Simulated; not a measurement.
Values are calculated unless marked as measured or tabulated.
Q: These are the eigenvalues of the occupied orbitals of an atom or ion with whole-number occupations (hartree). Level of theory: scalar-relativistic Kohn-Sham, SCAN, spin-unpolarised, spherical densities, finite nucleus; meta-GGA in the generalised Kohn-Sham scheme; Fermi nuclear charge, rms radius of each element as measured or else 0.836 A^(1/3) + 0.57 fm (a radial shooting solver on a logarithmic mesh with Libxc functionals).

orbital  eigenvalue
1s        -6896.365
2s        -1399.062
2p        -1057.917
3s        -374.4574
3p        -283.1276
3d        -226.4087
4s        -106.5076
4p        -76.90813
4d        -55.22630
4f        -34.98777
5s        -27.17377
5p        -17.40708
5d         -9.53558
6s         -4.59572
5f         -2.33531
6p         -2.06435
7s         -0.32055
6d         -0.24196

Which element is it, and in what charge state? The configuration may be excited.

A: Z = 111, roentgenium, charge 0: Rg in [Rn] 5f14 6d10 7s1. The list shows which subshells hold electrons but not how many an open one holds; the 1s level, -6896.4 hartree, gives Z - s = 117.4 by -(Z - s)^2/2, which with screening and relativity narrows Z to a few neighbours, and the depths of the outer levels then fix element, charge and occupations together.

Timing: the calculation behind this took 0.17 s of wall time on one thread (processor not recorded).
